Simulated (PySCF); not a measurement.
C4H13BO (SMILES CBC.COC), singlet, at a GFN2-xTB geometry. Base run: PySCF with B3LYP/6-31G, polarisability.

Here is a job for PySCF.
```python
from pyscf import gto, scf, dft
from pyscf.prop import polarizability

mol = gto.Mole()
mol.atom = '''
    B    -0.369175   -0.906925    0.282787
    H     0.156191   -1.907265   -0.088016
    C    -0.041399   -0.509272    1.814927
    H    -0.509745    0.421932    2.133069
    H     1.025444   -0.430865    2.028026
    H    -0.426123   -1.286481    2.471773
    C    -1.931202   -0.811060   -0.118931
    H    -2.459301    0.021707    0.345092
    H    -2.445153   -1.715311    0.200004
    H    -2.075054   -0.736412   -1.196166
    C     1.807880    0.107194   -0.796762
    O     0.403052    0.246617   -0.742323
    C     0.018145    1.584885   -0.497576
    H     2.277883    0.391777    0.149409
    H     2.020982   -0.938843   -1.002186
    H     2.207815    0.731338   -1.601499
    H     0.367503    2.221548   -1.316086
    H     0.427572    1.953687    0.447342
    H    -1.067105    1.604391   -0.456059
'''
mol.basis = '6-31g'
mol.charge = 0
mol.spin = 0
mol.verbose = 3
mol.build()

mf = dft.RKS(mol)
mf.xc = 'b3lyp'
mf.kernel()
alpha = mf.Polarizability().polarizability()[2, 2]
print('alpha_zz =', alpha)
```

Variants of this job, named by their change:

```
change                                         alpha_zz (bohr³)  basis functions  core-seconds (rough)
---------------------------------------------  ----------------  ---------------  --------------------
base                                                      56.66               80                    20
finite field (a.u.) = 0.02; conv_tol = 1e-11              56.75               80                    20
basis = STO-3G                                            28.72               43                    10
functional = pbe                                            [?]               80                    20
finite field (a.u.) = 0.001; conv_tol = 1e-11             56.66               80                    20
finite field (a.u.) = 0.001; conv_tol = 1e-6              56.69               80                    10
basis = 6-31G*                                            57.93              110                    30
functional = camb3lyp                                       [?]               80                    70
functional = hf                                           54.52               80                     3
finite field (a.u.) = 2e-4; conv_tol = 1e-6               49.45               80                    10
finite field (a.u.) = 0.05; conv_tol = 1e-11              57.24               80                    30
functional = lda,vwn                                      59.05               80                    20
```

**Question.** Complete the blanks.

**Answer.** 
- functional = pbe, alpha_zz (bohr³): 58.09
- functional = camb3lyp, alpha_zz (bohr³): 55.91

Finite-field rows take the second difference of the energy in a field along z; a small field with loose convergence shows SCF noise divided by the square of the field, and a large one adds hyperpolarisability.
